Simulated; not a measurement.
Reactions of CH₈BNSi (`BN[SiH2]C`).

Gas-phase electronic energies from the program, PBE0-D4/def2-TZVP geometries. CCSD(T)/CBS adds triple-zeta CCSD(T) − MP2 to the extrapolated MP2 energy (def2 sets, frozen cores). This one scheme is used for every species. Functionals use def2-TZVPP. For Ge outer-core shells are correlated without core-valence functions, which leaves a few kJ/mol of doubt a bond. Scalar relativity is left out up to krypton. Each species was taken in one conformer, which may not be the lowest.

| reaction | MP2/CBS(def2) (kJ/mol) | ωB97X-V (kJ/mol) | CCSD/CBS(def2) (kJ/mol) |
| --- | --- | --- | --- |
| `BN[SiH2]C` + `C[SiH2]B[SiH3]` → `BN[SiH2][SiH3]` + `CB[SiH2]C` | -8 | -11 | -8 |
| `BN[SiH2]C` + `C[SiH2]BCl` → `CBN[SiH2]C` + `[SiH3]BCl` | -1 | -4 | -3 |
| `BN[SiH2]C` + `NB(O)F` → `C[SiH2]OB(N)F` + `BN` | -61 | -64 | -63 |
| `BN[SiH2]C` + `OC=S` → `COC=S` + `BN[SiH3]` | 94 | 83 | 88 |
| `BN[SiH2]C` + `NB(O)CO` → `BB(N)O` + `C[SiH2]NCO` | 214 | 203 | 208 |
| `BN[SiH2]C` + `[NH2][AlH2]` → `C[SiH2][NH][AlH2]` + `BN` | -13 | -14 | -13 |
| `BN[SiH2]C` + `B[CH2][GeH2][Cl]` → `[BH2][GeH2][Cl]` + `BCN[SiH2]C` | 258 | 238 | 244 |
| `BN[SiH2]C` + H–F → `C[SiH2]F` + `BN` | -89 | -99 | -94 |
| `BN[SiH2]C` + `FC1=CB[SiH2]1` → `BN[SiH3]` + `CB1C=C(F)[SiH2]1` | -2 | -3 | -2 |
| `BN[SiH2]C` + `CCS` → `CCS[SiH2]C` + `BN` | -19 | -16 | -13 |

Question: Give the CCSD(T)/CBS values in the same order. (An estimate is asked.)

Answer: The calculation gave: -8, -3, -62, 88, 208, -13, 248, -91, -2, -16 kJ/mol.

Largest T1 diagnostic: 0.018, for `OC=S`.

Wall times of runs on species here (2 to 15 atoms): PBE0-D4/def2-TZVPP single point (27 runs), 0.15 to 5 s each on 2 to 4 threads, plus one NVIDIA H100 GPU for 2 of the runs; PBE0-D4/def2-TZVP vibrational analysis (19 runs), 1.2 s to 11 min each on 2 to 4 threads. They ran on various AMD EPYC, Arm Neoverse and Intel Xeon processors (where recorded). Some hosts and some GPUs were shared, so the times are rough. The program was a development build.
